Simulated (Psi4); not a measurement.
Cl2Zn (SMILES [Cl][Zn][Cl]), singlet, geometry from GFN2-xTB (such geometries of metal compounds can be far from the true shape: this one is bent, whereas the free molecule is linear and has no dipole, so the dipoles below belong to the bent geometry only). Base run: HF/aug-cc-pVTZ (Psi4 1.11).

Here is a job for Psi4.
```
memory 2 GB

molecule mol {
0 1
Zn    0.108251    0.380594    0.212101
Cl    1.309041   -0.005976   -1.495864
Cl   -1.500072   -0.665660    1.121568
}

set {
  basis aug-cc-pvtz
  reference rhf
}

energy('scf')
print_variables()
```

Variants of this job, named by their change:

| change | ΔE vs base (mEh) | basis functions | orbitals kept | dipole (D) | SCF cycles |
|---|---|---|---|---|---|
| base | 0.000 | 193 | 193 | 3.67 | 10 |
| s_tolerance = 1e-3 (with s_orthogonalization canonical) | 0.549 | 193 | 189 | 3.68 | 10 |
| s_tolerance = 1e-2 (with s_orthogonalization canonical) | 29.421 | 193 | 185 | 3.67 | 10 |
| s_orthogonalization = partialcholesky | 0.000 | 193 | 193 | 3.67 | 10 |
| s_tolerance = 1e-4 (with s_orthogonalization canonical) | 0.000 | 193 | 193 | 3.67 | 10 |
| s_tolerance = 1e-5 (with s_orthogonalization canonical) | 0.000 | 193 | 193 | 3.67 | 10 |
| s_orthogonalization = symmetric | 0.000 | 193 | 193 | 3.67 | 10 |
| s_tolerance = 1e-6 (with s_orthogonalization canonical) | 0.000 | 193 | 193 | 3.67 | 10 |
| puream = off | -0.932 | 237 | 237 | 3.67 | 10 |
